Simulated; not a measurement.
Species: Hg$_{2}$, net charge 0, singlet state. SMILES: [Hg].[Hg]
Structure (B3LYP-D3(BJ)/def2-TZVP minimum search):
```
Hg
Hg 1 3.7467
```
Charge 0, spin multiplicity 1.

Q: Give the harmonic wavenumbers at B3LYP-D3(BJ)/def2-TZVP (finite differences of forces, unscaled).

A: 22 cm⁻¹. Zero-point energy 0.0 kcal/mol.
